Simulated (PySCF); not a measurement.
## Hs⁶⁷⁺: ionisation energy

Hs⁶⁷⁺ [Kr] 4d5 [4d3/2^4 4d5/2^1, M_J = 5/2] → Hs⁶⁸⁺ [Kr] 4d4 [4d3/2^4, M_J = 0], as a difference of total energies. Calculation: PySCF 2.14, in an uncontracted even-tempered set (15 s from 13 bohr⁻², ratio 2.8; 14 p from 17 bohr⁻², ratio 2.8; 9 d from 17 bohr⁻², ratio 2.8; 3 f from 66 bohr⁻², ratio 3); the two-component X2C-1e Hamiltonian. Correlated levels: [Ar] 3d10 frozen; the 86 highest virtual spinors dropped. "Screened" scales the spin-orbit matrix elements by Boettger's factors to mimic the two-electron term; Breit and QED terms are absent.

```csv
method,ionisation energy (eV)
GHF (spin-free),4863.4
GMP2 (spin-free),4863.2
GHF (screened spin-orbit),4788.9
GMP2 (screened spin-orbit),4788.6
```

Breit and QED terms and the two-electron picture change are absent.

The spin-free rows relax to the high-spin LS determinant and lack the spin-orbit shift.

The labels give the starting determinants; with spin-orbit coupling the two ends relaxed to ⟨J²⟩ = 8.75, ⟨L²⟩ = 7.73, ⟨S²⟩ = 2.94 and ⟨J²⟩ = 0.00, ⟨L²⟩ = 2.89, ⟨S²⟩ = 2.89.

For comparison: 4790 ± 40 eV (theoretical estimate listed by NIST; NIST Atomic Spectra Database, ionization energies).
